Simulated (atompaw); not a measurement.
## Building the PAW (atompaw) potential for selenium (PBE, scalar-relativistic).

Input for atompaw 4.2.0.5:

```
Se 34
GGA-PBE scalarrelativistic loggrid 1500 logderivrange -3 5 201
4 4 3 0 0 0
4 1 4
0 0 0
c
c
c
v
c
c
v
c
2
1.55 1.30 1.10 1.45
y
0.05
n
y
-0.05
n
y
0.15
y
2.9
n
custom rrkj vanderbiltortho besselshape
bessel
1.45
1.55
1.50
1.50
1.55
1.55
PWSCFOUT
UPFDX 0.0125d0 UPFXMIN -7.d0 UPFZMESH 34.d0
END
```

Command:

```bash
atompaw < Se.input > Se.log
```

Output (summary file):

```
[... start of the log left out ...]
   Valence                  :     -189.06481013767865

 PAW parameters:
       lmax =            2
         rc =    1.5522783379763911
        irc =         1034
   rc_shape =    1.3106240461117815
    rc_vloc =    1.1065837804189553
    rc_core =    1.4506854988493854
   Vloc: truncated form - Vps(r)=A.sin(qr)/r for r<rc
   Projector type: RRKJ pseudization + Vanderbilt ortho.
   Bessel compensation charge shape zeroed at   1.3106E+00

 Number of basis functions     6
 No.   n  nodes  l      Energy         Cp coeff         Occ
  1    4    3    0   -0.1270601E+01 -0.1644087E+03  0.2000000E+01
  2  999    4    0    0.5000000E-01 -0.4595616E+02  0.0000000E+00
  3    4    2    1   -0.4785840E+00  0.4653654E+04  0.4000000E+01
  4  999    3    1   -0.5000000E-01  0.1868312E+04  0.0000000E+00
  5  999    1    2    0.1500000E+00  0.9383705E+02  0.0000000E+00
  6  999    2    2    0.2900000E+01  0.5030132E+02  0.0000000E+00

 Eigenvalues of overlap operator (in the basis of projectors):
    1       -6.00960139E-02
    2        1.61190334E+00
    3        2.06483772E+00
    4        2.21812724E+03
    5        3.64021889E+03
    6        3.34083028E+04

The overlap operator has at least one negative eigenvalue!
It might be not positive definite...
Program is stopping.
This probably means that your projectors are too similar
or that your PAW basis is incomplete.
Advice: try to change your input parameters (f.i. : reference energies).
```

The run stopped because the overlap operator built from these waves and projectors is not positive definite.

The run took about 11 s on one core of a shared server CPU.
